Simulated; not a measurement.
A set of 12 reactions (isomerisation), with CCSD(T)/CBS values in kJ/mol:

```tsv
reaction	ΔE
`OCO[SiH3]` → `C[SiH](O)O`	-278.0
`C/N=C/S` → `C=C(N)S`	-13.8
`CSS[SiH3]` → `[SiH3]SCS`	26.6
`N[SiH]1C=CN1` → `C1=NC[SiH2]N1`	26.6
`Cl/C=C/CCl` → `ClC1(Cl)CC1`	41.6
`O=COC[SiH3]` → `CC(=O)O[SiH3]`	-172.8
`N=C=CBr` → `N#CCBr`	-108.5
`NBO[SiH2]F` → `NB(O)[SiH2]F`	141.0
`FC1[CH2][SnH2][CH2]1` → `C=[C](F)[SnH2][CH3]`	17.6
`C[SiH2]SC#N` → `N[SiH2]C1=CS1`	170.5
`CB1CN1` → `BC(C)=N`	90.0
`N[SiH2][SiH2]CO` → `C[SiH](N)[SiH2]O`	-203.5
```

Gas-phase electronic energies from the program, PBE0-D4/def2-TZVP geometries. CCSD(T)/CBS is the MP2 limit (def2-TZVPP, def2-QZVPP) plus CCSD(T) − MP2 in def2-TZVPP, frozen cores. Double bonds are as drawn, so ΔE can hold a change between cis and trans. DFT in def2-TZVPP. B3LYP here is the variant with VWN-RPA as its local correlation; programs differ in this. Elements past krypton have def2 core potentials. For Br, Sn outer-core shells are correlated without core-valence functions, which leaves a few kJ/mol of doubt a bond. Scalar relativity is left out up to krypton. One conformer a species, not always the lowest.

Problem. Give the mean, mean absolute and largest difference (level minus CCSD(T)/CBS, kJ/mol) for: PBE0-D4, B3LYP-D4, ωB97X-V, B2PLYP, PBE, B3LYP, HF/def2-TZVPP, MP2/def2-TZVPP, SCS-MP2/def2-TZVPP, CCSD(T)/def2-TZVPP, HF/def2-QZVPP, MP2/def2-QZVPP, SCS-MP2/def2-QZVPP, MP2/CBS(def2). (An estimate is asked.)

Solution. The calculation gave: 
```csv
level,mean,mean absolute,largest
PBE0-D4,3.5,10.2,23.7
B3LYP-D4,2.8,8.9,20.3
ωB97X-V,2.0,7.7,-15.6
B2PLYP,2.3,5.4,12.0
PBE,5.5,13.0,32.8
B3LYP,4.3,9.8,-20.3
HF/def2-TZVPP,1.5,15.4,-27.7
MP2/def2-TZVPP,-0.7,6.8,12.5
SCS-MP2/def2-TZVPP,0.2,6.1,17.6
CCSD(T)/def2-TZVPP,0.8,4.4,13.4
HF/def2-QZVPP,1.5,15.3,-28.2
MP2/def2-QZVPP,-1.2,7.3,-12.1
SCS-MP2/def2-QZVPP,-0.3,4.1,-13.1
MP2/CBS(def2),-1.5,8.0,-13.7
```

The largest T1 diagnostic in the set is 0.015, for `O=COC[SiH3]` (customary mark 0.02).

CCSD(T)/CBS is a level of theory with its own doubt, and the functionals carry their triple-zeta basis error, so these figures describe this set and don't rank the functionals.

Wall-clock times of runs on species here (6 to 14 atoms): PBE0-D4/def2-TZVPP single point (24 runs), 1 to 20 s each; B3LYP-D4/def2-TZVPP single point (24 runs), 1.6 to 34 s each; wB97X-V/def2-TZVPP single point (24 runs), 2.5 to 36 s each; PBE0-D4/def2-TZVP relaxation (24 runs), 9 s to 2.6 min each; CCSD(T)/def2-TZVPP single point (24 runs), 39 s to 9.9 min each; PBE0-D4/def2-TZVP vibrational analysis (15 runs), 81 s to 3.5 min each. They ran on 2 to 4 threads of various AMD EPYC, Arm Neoverse and Intel Xeon processors (where recorded). Some hosts were shared, so the times are rough. The program was a development build.
